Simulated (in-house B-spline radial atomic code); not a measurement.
## No⁷⁺: [Ar] 3d10 4s2 (4p1/2)2 (4p3/2)3 4d10 4f14 5s2 5p6 5d10 5f10 6s2 6p6 (with a hole in an inner shell)

Level of theory: Dirac-Hartree-Fock, average of the jj configuration, Fermi nucleus of rms radius 5.89892 fm; calculated with a radial B-spline atomic code at the basis-set limit.

Z_r = [3n² - l(l+1)]/(2<r>); Z_e = n√(-2ε); the last column is Slater's effective charge. Values are occupation-weighted means over j. An effective charge above Z reflects the relativistic contraction of the inner shells.

| shell | electrons | ε (eV) | <r> (bohr) | Z_r | Z_e | Slater |
| --- | --- | --- | --- | --- | --- | --- |
| 1s | 2 | -150550 | 0.01162 | 129.09 | 105.19 | 101.70 |
| 2s | 2 | -29622 | 0.04782 | 125.46 | 93.32 | 97.85 |
| 2p | 6 | -24329 | 0.04587 | 109.00 | 84.57 | 97.85 |
| 3s | 2 | -7916.5 | 0.1252 | 107.81 | 72.37 | 90.75 |
| 3p | 6 | -6439.9 | 0.1308 | 95.56 | 65.27 | 90.75 |
| 3d | 10 | -5068.6 | 0.1217 | 86.31 | 57.90 | 80.85 |
| 4s | 2 | -2275.9 | 0.2693 | 89.13 | 51.73 | 74.60 |
| 4p | 5 | -1814.6 | 0.2895 | 79.45 | 46.19 | 74.60 |
| 4d | 10 | -1269 | 0.3036 | 69.17 | 38.63 | 63.85 |
| 4f | 14 | -800.63 | 0.2924 | 61.56 | 30.68 | 52.45 |
| 5s | 2 | -638.02 | 0.5449 | 68.82 | 34.24 | 45.20 |
| 5p | 6 | -471.32 | 0.6094 | 59.89 | 29.43 | 45.20 |
| 5d | 10 | -287.83 | 0.7013 | 49.19 | 23.00 | 31.85 |
| 6s | 2 | -179.9 | 1.139 | 47.43 | 21.82 | 16.75 |
| 6p | 6 | -130.25 | 1.336 | 39.66 | 18.56 | 16.75 |
| 5f | 10 | -126.4 | 0.8794 | 35.82 | 15.24 | 21.85 |

The least bound orbital is 6p3/2 at -121.9 eV, and it is also the most diffuse (<r> = 1.396 bohr). The part-filled 4p shell lies below the filled 6p shell in orbital energy.

For the 1s electron the small component carries 16.3 % of the norm, the zero-frequency Breit interaction raises the level by 738.5 eV, self-energy by 541.3 eV, and vacuum polarisation lowers it by 159.3 eV.

Timing: the calculation behind this needed 1.6 s on one thread (processor not recorded).
